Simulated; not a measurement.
Molecule: AsH, net charge 0, triplet state. 
Structure (B3LYP-D3(BJ)/def2-TZVP minimum search):
```
As
H 1 1.5355
```
Charge 0, spin multiplicity 3.

Total electronic energies in hartree. Correlated levels leave the core frozen; radicals and triplets are spin-unrestricted; no spin-orbit term is included. The frozen core is the preceding noble-gas configuration, with the filled d and f shells of earlier blocks. Non-relativistic. Basis-set limits of correlation are two-point, X^-3; Hartree-Fock from the larger set (for Q and 5 zeta extrapolated as (X+1)exp(-9√X)). The bracket is a focal-point correction in the basis named.

```json
[
 {"level": "HF/6-31G", "program": "unnamed code", "energy (Eh)": "-2234.41270"},
 {"level": "HF/aug-cc-pVTZ", "program": "unnamed code", "energy (Eh)": "-2234.80711"},
 {"level": "BHLYP-D3(BJ)/def2-TZVPD", "program": "unnamed code + dftd3", "energy (Eh)": "-2236.40823"},
 {"level": "B2GP-PLYP/def2-TZVPD", "program": "unnamed code", "energy (Eh)": "-2235.85757"},
 {"level": "RI-MP2/aug-cc-pVQZ", "program": "unnamed code", "energy (Eh)": "-2234.91414"},
 {"level": "RI-MP2/CBS(def2-TZVPP,def2-QZVPP)", "program": "unnamed code", "energy (Eh)": "-2234.9185"},
 {"level": "CCSD(T)/cc-pVTZ", "program": "unnamed code", "energy (Eh)": "-2234.92722"},
 {"level": "RI-MP2/CBS(cc-pVTZ,cc-pVQZ)+[CCSD(T)-MP2]/cc-pVQZ", "program": "unnamed code", "energy (Eh)": "-2234.9419"},
 {"level": "CCSD(T)/CBS(cc-pVQZ,cc-pV5Z)", "program": "unnamed code", "energy (Eh)": "-2234.9417"}
]
```

Totals of different functionals don't rank their quality; only differences between species are comparable.
